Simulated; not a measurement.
HfCp(NMe2)3 (C11H23HfN3). The state is a triplet with charge 0. Geometry PBE-D4/def2-SVP, that of the neutral singlet; atoms count from 1.

```xyz
38

Hf    0.0977   -0.0127   -0.2805
C     1.8269    0.0660   -2.1616
C     0.8557    1.0494   -2.5137
C    -0.3612    0.3730   -2.8179
C    -0.1417   -1.0301   -2.6605
C     1.2109   -1.2203   -2.2576
H     2.8712    0.2557   -1.8793
H     1.0145    2.1345   -2.5447
H    -1.2977    0.8535   -3.1291
H    -0.8843   -1.8220   -2.8223
H     1.7011   -2.1821   -2.0612
N    -1.8818   -0.5361    0.0687
C    -2.2240   -0.9719    1.4165
C    -3.0455   -0.5769   -0.7924
H    -2.9919   -0.3065    1.8846
H    -1.3303   -0.9687    2.0732
H    -2.6488   -2.0071    1.4265
H    -2.8064   -0.2437   -1.8197
H    -3.4803   -1.6062   -0.8611
H    -3.8641    0.0843   -0.4129
N     0.2585    1.8656    0.5700
C     1.4904    2.6231    0.4847
C    -0.8100    2.6249    1.1889
H     1.3809    3.5587   -0.1213
H     2.3042    2.0230    0.0232
H     1.8574    2.9361    1.4939
H    -1.7344    2.0175    1.2543
H    -0.5403    2.9518    2.2240
H    -1.0555    3.5551    0.6162
N     1.1432   -1.1756    1.0824
C     1.1291   -2.6175    0.9392
C     1.9754   -0.7393    2.1843
H     2.1401   -3.0442    0.7131
H     0.4467   -2.9335    0.1198
H     0.7676   -3.1244    1.8691
H     1.9429    0.3637    2.2859
H     1.6370   -1.1763    3.1581
H     3.0466   -1.0408    2.0594
```

In the def2 sets Hf takes a core potential; there is no spin–orbit coupling. Single mean-field runs in def2-TZVP are fitted with def2-universal-jkfit. At PBE0-D4/def2-TZVP a singlet of charge 0 lies 4.00 eV below the triplet at the same geometry.

Question: Estimate the Mulliken populations of the heavy atoms from the PBE0/def2-TZVP orbitals of the program.

Answer: 
```csv
atom,charge (e),spin (α − β),d electrons
Hf1,0.50,0.71,2.34
C2,-0.23,0.14,–
C3,-0.16,0.06,–
C4,-0.17,-0.02,–
C5,-0.14,0.02,–
C6,-0.19,0.12,–
N12,-0.33,0.11,–
C13,-0.27,-0.01,–
C14,-0.28,0.00,–
N21,-0.25,0.37,–
C22,-0.28,-0.06,–
C23,-0.29,-0.03,–
N30,-0.21,0.40,–
C31,-0.29,-0.04,–
C32,-0.26,-0.05,–
```
Mulliken values and Mayer orders depend strongly on the basis.

Question: Where does the spin sit?

Answer: Summed by element: Hf 0.71, C 0.14, H 0.28, N 0.88, of 2 unpaired in all. Largest on single atoms: Hf1 0.71, N30 0.40, N21 0.37.

Question: And the Mayer bond orders between bonded heavy atoms (over 0.3)?

Answer: Hf1–C2 0.40 (2.56 Å); Hf1–C3 0.32 (2.59 Å); Hf1–C6 0.37 (2.57 Å); Hf1–N12 1.05 (2.08 Å); Hf1–N21 0.86 (2.07 Å); Hf1–N30 0.95 (2.07 Å); C2–C3 1.18 (1.43 Å); C2–C6 1.22 (1.43 Å); C3–C4 1.30 (1.43 Å); C4–C5 1.28 (1.43 Å); C5–C6 1.21 (1.42 Å); N12–C13 0.96 (1.46 Å); N12–C14 0.98 (1.45 Å); N21–C22 0.97 (1.45 Å); N21–C23 0.99 (1.45 Å); N30–C31 0.97 (1.45 Å); N30–C32 0.97 (1.45 Å).
